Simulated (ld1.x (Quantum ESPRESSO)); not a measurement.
## Scattering properties, TM potential for cerium (Ce)

| Quantity | Value |
| --- | --- |
| Element | Ce (Z = 58) |
| Generator | ld1.x (Quantum ESPRESSO) 7.5 |
| Type | norm-conserving Troullier–Martins (Kleinman–Bylander form) |
| Functional | LDA (PZ) |
| Relativity | scalar-relativistic |
| Frozen core | [Kr] 4d10 |
| Valence charge | 12 |
| Reference configuration | 4f1 5s2 5p6 5d1 6s2 6p0 |
| Partial waves | 5p (bound): rc 1.80 bohr; 5d (bound): rc 3.85 bohr; 4f (bound): rc 1.00 bohr; 5s (bound): rc 1.85 bohr |
| Local potential | the s channel |
| Core correction | none |

Occupied shells without a wave of their own: 6s. They enter only through the test configuration that unscreens the potential.

The phase is arctan(r·u′/u) with u = r·R(r), unwrapped; energies in Ry, scanned from -5 to 5 Ry. A pole is an energy at which the radial function vanishes at the test radius. The pseudo phase is shifted by a multiple of π to meet the all-electron one at the reference energy, and phase errors are pseudo minus all-electron; the curves can meet again beyond the range given. Levels narrower than the energy grid can be missing from the lists of poles. n/a: not evaluated, since a narrow level or a reset projector energy made the automatic matching unsafe.

**Question.** For each channel, where are the poles, and over which energies does the pseudopotential scatter like the atom?

**Answer.**

```csv
channel,radius (bohr),reference energy (Ry),"poles, all-electron","poles, pseudo",unbroken range about the reference energy with phases within 0.05 rad,phase error 1 Ry above the reference energy (rad)
s,4.19,-2.99,"0.49, 4.08","0.42, 3.60",n/a,n/a
p,4.19,-1.71,"-1.70, 1.15, 4.93","-1.70, 1.12, 4.75",below 2.4,-0.000
d,4.19,-0.23,"-0.04, 2.42","-0.04, 2.47",below 0.9,+0.017
f,4.19,-0.41,"1.58, 4.38","1.61, 4.61",n/a,n/a
```

Phases in the d channel:

```
E (Ry)  all-electron  pseudo
 -5.00         1.463   1.463
 -4.74         1.460   1.460
 -4.48         1.456   1.456
 -4.22         1.453   1.453
 -3.96         1.449   1.449
 -3.70         1.444   1.444
 -3.44         1.440   1.440
 -3.18         1.434   1.434
 -2.92         1.428   1.428
 -2.66         1.421   1.421
 -2.40         1.412   1.412
 -2.14         1.402   1.402
 -1.88         1.389   1.389
 -1.62         1.373   1.373
 -1.36         1.351   1.351
 -1.10         1.319   1.319
 -0.84         1.264   1.265
 -0.58         1.131   1.132
 -0.32         0.032   0.033
 -0.06        -1.547  -1.547
  0.20        -1.741  -1.740
  0.46        -1.884  -1.881
  0.72        -2.142  -2.129
  0.98        -3.010  -2.946
  1.24        -4.128  -4.093
  1.50        -4.450  -4.435
  1.76        -4.575  -4.566
  2.02        -4.644  -4.637
  2.28        -4.691  -4.684
  2.54        -4.729  -4.722
  2.80        -4.764  -4.756
  3.06        -4.801  -4.791
  3.32        -4.848  -4.832
  3.58        -4.918  -4.891
  3.84        -5.057  -4.997
  4.10        -5.506  -5.278
  4.36        -6.960  -6.487
  4.62        -7.502  -7.406
  4.88        -7.654  -7.620
```

Time and hardware: the calculation behind this took 5 s of wall time on one thread (processor not recorded).
